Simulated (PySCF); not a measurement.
Electrostatic solvation of a mixed set.

Level: PBE0/pcSseg-1 in PySCF, non-relativistic, each on one gas-phase PBE0-D3(BJ)/def2-SVP geometry that isn't relaxed in the solvent. The solvent is an IEF-PCM continuum (Bondi radii, 1.10 Å for H, scaled by 1.2). Specific hydrogen bonds and non-electrostatic terms are outside this model. Spin–orbit coupling is left out although an atom past zinc is present.

Question: Order them by E(solvent) − E(gas) in chloroform (ε = 4.711), most negative first (kJ/mol).
A. `[Br:1][BH:2][CH:3]1[CH2:4][CH2:5][CH2:6]1` with Br1–B2–C3–C4 102°, B2–C3–C4–C5 -144°, C3–C4–C5–C6 17°, C4–C5–C6–C3 -18°, B2–C3–C6–C5 133°
B. `[CH2:1]=[N:2]/[N:3]=[C:4](\[CH3:5])[CH2:6][CH3:7]` with C1–N2–N3–C4 -116°, N3–C4–C6–C7 109°
C. `s1ncnc1` (1,2,4-thiadiazole)
D. `[CH:1]#[C:2][GeH2:3][NH:4][C:5]([CH3:6])=[O:7]` with C2–Ge3–N4–C5 69°, Ge3–N4–C5–C6 -179°
E. `[CH3:1][O:2][C:3]1=[O+:4][BH2-:5][O:6][CH:7]=[CH:8]1` with C1–O2–C3–O4 3°, C3–O4–B5–O6 -37°, O4–B5–O6–C7 36°, B5–O6–C7–C8 -15°, O2–C3–C8–C7 -166°

Answer: D (-28.3), E (-21.1), C (-17.0), B (-15.3), A (-4.1).

```csv
SMILES,charge,ΔE (kJ/mol),polarisation term (kJ/mol),HOMO shift (eV),dipole gas (D),dipole solvent (D),atoms
C#[C][GeH2][NH]C(C)=O,0,-28.3,-32.5,-0.16,3.31,4.17,14
COC1=[O+][BH2-]OC=C1,0,-21.1,-23.6,-0.11,4.23,5.00,15
c1ncsn1,0,-17.0,-18.8,+0.09,1.62,2.04,7
C=N/N=C(\C)CC,0,-15.3,-17.6,-0.12,2.04,2.58,17
BrBC1CCC1,0,-4.1,-4.5,0.00,1.61,1.96,14
```

The polarisation term is half the interaction of the solute with the induced surface charges.

Time and hardware: 10 timed runs behind this (PBE0/pcSseg-1 NMR shielding; inputs of 7 to 17 atoms) took 6.2 to 79 s of wall time each (median 19 s), on one thread of various Arm Neoverse and Intel Xeon processors. The hosts were shared with other jobs, which can slow a run.
